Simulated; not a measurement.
`[AlH2][PH][SiH]1C[SiH2]1` + NH₃ → `N[PH][AlH2]` + `C1[SiH2][SiH2]1` at 600 K and 1 bar (cleavage of the P–Si bond).

Gas-phase electronic energies from the program, PBE0-D4/def2-TZVP geometries. CBS: MP2 limit from def2 TZ/QZ plus the TZ coupled-cluster correction, frozen cores. This one scheme is used for every species. One conformer a species, not always the lowest.

| species | CCSD(T)/CBS energy (Eh) | H − E (kJ/mol) | S (J/(mol·K)) |
| --- | --- | --- | --- |
| `[AlH2][PH][SiH]1C[SiH2]1` | -1203.96391 | 283.7 | 509.9 |
| NH₃ | -56.50880 | 112.4 | 219.5 |
| `N[PH][AlH2]` | -640.64711 | 180.7 | 390.2 |
| `C1[SiH2][SiH2]1` | -619.77066 | 205.5 | 367.8 |

H − E and S are ideal-gas, rigid-rotor, harmonic terms from PBE0-D4/def2-TZVP, for one conformer and one mirror image of each species. 1 Eh = 2625.50 kJ/mol, R = 8.31446 J/(mol·K).

**Question.** By hand: ΔE, ΔH, ΔS and ΔG.

**Answer.** ΔE = (-640.64711) + (-619.77066) − (-1203.96391) − (-56.50880) = 0.05494 Eh = 144.2 kJ/mol. Δ(H − E) = 180.7 + 205.5 − 283.7 − 112.4 = -9.9, so ΔH = 134.3 kJ/mol. ΔS = 390.2 + 367.8 − 509.9 − 219.5 = 28.6 J/(mol·K). ΔG = 134.3 − 600 × (28.6)/1000 = 117.1 kJ/mol.

**Question.** By hand: the equilibrium constant, and the temperature at which ΔG would vanish if ΔH and ΔS stayed fixed.

**Answer.** log₁₀ K = −ΔG/(RT ln 10) = -10.2. ΔG = 0 at ΔH/ΔS = 4696 K, far beyond where these terms or the molecules hold.

ΔH outweighs TΔS. A doubt of 5 kJ/mol in ΔE shifts log₁₀ K by 0.4 here. Other conformers and mirror images would add mixing entropy, several J/(mol·K) or more a flexible species. These are equilibria of isolated gas molecules and say nothing of rates. Largest T1 diagnostic: 0.015 (customary marks: 0.02 for closed shells, 0.045 for open ones).

Wall times of runs on species here (4 to 13 atoms): PBE0-D4/def2-TZVP relaxation (4 runs), 2.4 to 69 s each; PBE0-D4/def2-TZVP vibrational analysis (4 runs), 7.5 s to 4.7 min each. They ran on 2 to 4 threads of various AMD EPYC and Arm Neoverse processors. The hosts were shared, so the times are rough. The program was a development build.
